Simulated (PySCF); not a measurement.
The PySCF input:
```python
from pyscf import gto, scf, mcscf, mrpt
import numpy

mol = gto.M(
    atom='''
C     1.341791    0.824817    0.333674
C     0.803040   -0.325119   -0.438862
N    -0.579912   -0.483520   -0.584170
C    -1.456909   -0.138659    0.507845
H     1.044644    0.774975    1.383040
H     2.427855    0.811949    0.287835
H     1.000158    1.793817   -0.055895
H     1.365356   -0.683104   -1.285854
H    -0.819063   -1.366454   -1.017383
H    -1.278509   -0.736502    1.412678
H    -2.488411   -0.288548    0.190895
H    -1.320175    0.912274    0.757929
''',
    basis='6-31g',
    charge=0,
    spin=1,
    verbose=4,
)

mf = scf.ROHF(mol)
mf.kernel()
mc = mcscf.CASCI(mf, 7, 5)
mc.fix_spin_(ss=0.75)
mc.kernel()
occ = numpy.linalg.eigvalsh(mc.fcisolver.make_rdm1(mc.ci, mc.ncas, mc.nelecas))[::-1]
ss = mc.fcisolver.spin_square(mc.ci, mc.ncas, mc.nelecas)[0]
print('natural occupations', occ.round(4), ' <S^2>', round(ss, 4))
e2 = mrpt.NEVPT(mc).kernel()
print('E(NEVPT2) = %.10f' % (mc.e_tot + e2))
```

Question: What NEVPT2 correction does PySCF with CASCI(5,7)+NEVPT2/6-31G give?

Answer: -0.3731 Eh

Question: What is the computed total energy (CASCI(5,7)+NEVPT2/6-31G)?

Answer: -172.9510 Eh

Question: Predict the SCF-reference Mulliken (on the basis functions themselves) charges in atom order from CASCI(5,7)+NEVPT2/6-31G.

Answer: C1 -0.51, C2 0.08, N3 -0.76, C4 -0.24, H5 0.16, H6 0.16, H7 0.16, H8 0.15, H9 0.33, H10 0.14, H11 0.16, H12 0.17

These values belong to the state on which the SCF converged, which isn't shown to be the lowest.
